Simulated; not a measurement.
One change: `OB(Cl)CF` becomes `OB(Cl)C[SiH3]`.

PBE0-D4/def2-TZVP geometries, multiplicity 1. Each molecule was computed in one conformer, which needn't be the lowest.

```
                                      property  `OB(Cl)CF`
             HOMO energy (PBE/def2-TZVPP) / eV       -7.33
         HOMO–LUMO gap (B3LYP/def2-TZVPP) / eV        8.16
zero-point energy (PBE0-D4/def2-TZVP) / kJ/mol       132.3
       HOMO–LUMO gap (ωB97M-V/def2-TZVPP) / eV       12.73
            HOMO energy (PBE0/def2-TZVPP) / eV       -8.86
         HOMO energy (ωB97M-V/def2-TZVPP) / eV      -11.17
```

Q: Give the same properties after the change, and the shifts. (Estimate.)

A: The calculation gave: 
| property | `OB(Cl)C[SiH3]` | shift |
| --- | --- | --- |
| HOMO energy (PBE/def2-TZVPP) / eV | -7.50 | -0.17 |
| HOMO–LUMO gap (B3LYP/def2-TZVPP) / eV | 8.30 | 0.14 |
| zero-point energy (PBE0-D4/def2-TZVP) / kJ/mol | 191.6 | 59.3 |
| HOMO–LUMO gap (ωB97M-V/def2-TZVPP) / eV | 12.99 | 0.26 |
| HOMO energy (PBE0/def2-TZVPP) / eV | -8.89 | -0.03 |
| HOMO energy (ωB97M-V/def2-TZVPP) / eV | -11.14 | 0.03 |

The zero-point energy changes by 59.3 kJ/mol with +9 modes.

B3LYP here is the variant with VWN-RPA as its local correlation; programs differ in this.

Positive LUMOs are unbound, so they and the gaps depend on the basis.

Wall-clock times of runs on species here (8 to 11 atoms): PBE0-D4/def2-TZVPP single point (2 runs), 3 to 3.2 s each; B97M-V/def2-TZVPP single point (2 runs), 9 to 10 s each; PBE0-D4/def2-TZVP relaxation (2 runs), 27 to 34 s each; PBE0-D4/def2-TZVP vibrational analysis (2 runs), 2 to 2.5 min each. They ran on 2 to 4 threads of Arm Neoverse V1 or Arm Neoverse V2 (where recorded). Some hosts were shared, and the program was a development build.
